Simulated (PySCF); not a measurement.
Ga(H)3(SH2) (GaH₅S), SMILES S.[GaH3] (of its parts, which are bonded in the computed structure), neutral, multiplicity 1. Atoms are numbered in the order given.

```xyz
7

Ga    -0.9206    -0.0039     0.0000
H     -1.0784     0.7750     1.3592
H     -1.0784     0.7750    -1.3592
H     -1.0427    -1.5751     0.0000
S      1.7396     0.1083     0.0000
H      1.9517    -0.7935     0.9737
H      1.9517    -0.7935    -0.9737
```

Coordinates come from a B3LYP-D3(BJ)/def2-TZVP optimisation.

Method: KT2/pcSseg-2 in PySCF.

GIAO shieldings, no solvent; atoms alike by connectivity are averaged. δ = σ(ref) − σ: ¹H against TMS (σ = 31.47 ppm); ³³S against H2S (σ = 720.7 ppm), references at their B3LYP-D3(BJ)/def2-TZVP geometries, non-relativistic.

Computed chemical shifts:
```
nucleus       atoms  count  δ (ppm)
-------  ----------  -----  -------
¹H       H2, H3, H4      3     5.12
¹H           H6, H7      2     2.17
³³S              S5      1     33.2
```
